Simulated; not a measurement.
Reactions of `C[B](F)[GeH3]`.

Computed with an electronic-structure code on PBE0-D4/def2-TZVP structures; ΔE is electronic, products minus reactants. CCSD(T)/CBS is the MP2 limit (def2-TZVPP, def2-QZVPP) plus CCSD(T) − MP2 in def2-TZVPP, frozen cores. This one scheme is used for every species. For Br, Ge outer-core shells are correlated without core-valence functions, which leaves a few kJ/mol of doubt a bond. Scalar relativity is left out up to krypton. Each species was taken in one conformer, which may not be the lowest. Close contacts that the SMILES don't draw, and that count in the energies: Br···B 2.32 Å in `BCBr`.

```json
{"reaction": "`C[B](F)[GeH3]` + H₂S → `[SH][GeH3]` + `CBF`", "CCSD(T)/CBS(def2) (kJ/mol)": "-55"}
{"reaction": "`C[B](F)[GeH3]` + `O[Si](F)(Cl)Cl` → `F[Si](Cl)(Cl)[O][GeH3]` + `CBF`", "CCSD(T)/CBS(def2) (kJ/mol)": "-58"}
{"reaction": "`C[B](F)[GeH3]` + `OCO` → `O[B](F)[GeH3]` + `CCO`", "CCSD(T)/CBS(def2) (kJ/mol)": "-150"}
{"reaction": "`C[B](F)[GeH3]` + `CC` → `CCB(C)F` + GeH₄", "CCSD(T)/CBS(def2) (kJ/mol)": "-17"}
{"reaction": "`C[B](F)[GeH3]` + NH₃ → `CB(N)F` + GeH₄", "CCSD(T)/CBS(def2) (kJ/mol)": "-138"}
{"reaction": "`C[B](F)[GeH3]` + `N[SiH3]` → `[SiH3][NH][GeH3]` + `CBF`", "CCSD(T)/CBS(def2) (kJ/mol)": "-22"}
{"reaction": "`C[B](F)[GeH3]` + `BCBr` → `BCB(C)F` + `[GeH3][Br]`", "CCSD(T)/CBS(def2) (kJ/mol)": "-154"}
{"reaction": "`C[B](F)[GeH3]` + `CO[SiH3]` → `C[O][GeH3]` + `CB(F)[SiH3]`", "CCSD(T)/CBS(def2) (kJ/mol)": "?"}
{"reaction": "`C[B](F)[GeH3]` + `[NH2][GeH2][F]` → `[F][GeH2][NH][GeH3]` + `CBF`", "CCSD(T)/CBS(def2) (kJ/mol)": "?"}
{"reaction": "`C[B](F)[GeH3]` + `CN([SiH3])[SiH2]O` → `C[N]([SiH3])[GeH3]` + `CB(F)[SiH2]O`", "CCSD(T)/CBS(def2) (kJ/mol)": "?"}
```

Fill in the missing values. (An estimate is asked.)

Computed: `C[B](F)[GeH3]` + `CO[SiH3]` → `C[O][GeH3]` + `CB(F)[SiH3]`: +80.3 kJ/mol; `C[B](F)[GeH3]` + `[NH2][GeH2][F]` → `[F][GeH2][NH][GeH3]` + `CBF`: -21.7 kJ/mol; `C[B](F)[GeH3]` + `CN([SiH3])[SiH2]O` → `C[N]([SiH3])[GeH3]` + `CB(F)[SiH2]O`: +88.8 kJ/mol.

Largest T1 diagnostic: 0.013, for `O[B](F)[GeH3]`.

Wall-clock times of runs on species here (3 to 14 atoms): PBE0-D4/def2-TZVPP single point (27 runs), 0.25 to 20 s each on 2 to 4 threads, plus one NVIDIA H100 GPU for 2 of the runs; PBE0-D4/def2-TZVP vibrational analysis (23 runs), 2.9 s to 9.5 min each on 2 to 4 threads, plus one NVIDIA H100 GPU for 2 of the runs. They ran on various AMD EPYC, Arm Neoverse and Intel Xeon processors (where recorded). Some hosts and some GPUs were shared with other jobs. The program was a development build.
